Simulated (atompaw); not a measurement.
Pseudopotential generation for caesium (Cs): PAW (atompaw), PBEsol, scalar-relativistic.

atompaw 4.2.0.5 input, output lines left out:

```
Cs 55
GGA-PBESOL scalarrelativistic loggrid 2001 logderivrange -2 5 176
6 6 5 0 0 0
6 0 1
6 1 0
5 2 0
0 0 0
c
c
c
c
c
v
c
c
c
c
v
c
c
v
2
3.00 2.85 2.30 2.35
y
0.75
n
y
0.65
n
y
1.1
n
custom rrkj vanderbiltortho besselshape
3 0 troulliermartins
3.00
3.00
3.00
3.00
3.00
3.00
```

All-electron outer shells of the reference configuration (PBEsol, scalar-relativistic, ld1.x):

```
shell  level (eV)  outermost node (bohr)  outermost maximum (bohr)
   5s      -26.79                   0.82                      1.54
   5p      -13.55                   0.89                      1.79
   6s       -2.08                   2.11                      4.80
   6p       -0.73                   2.61                      6.64
   5d       -0.38                   1.06                      3.42
```

(1) Is a potential produced?

Results:

(1) No. atompaw 4.2.0.5 stopped with "atompaw: The overlap operator has at least one negative eigenvalue!": the overlap operator built from these waves and projectors is not positive definite.

Cost: the atompaw run behind this lasted 14 s of wall time on one thread (processor not recorded).
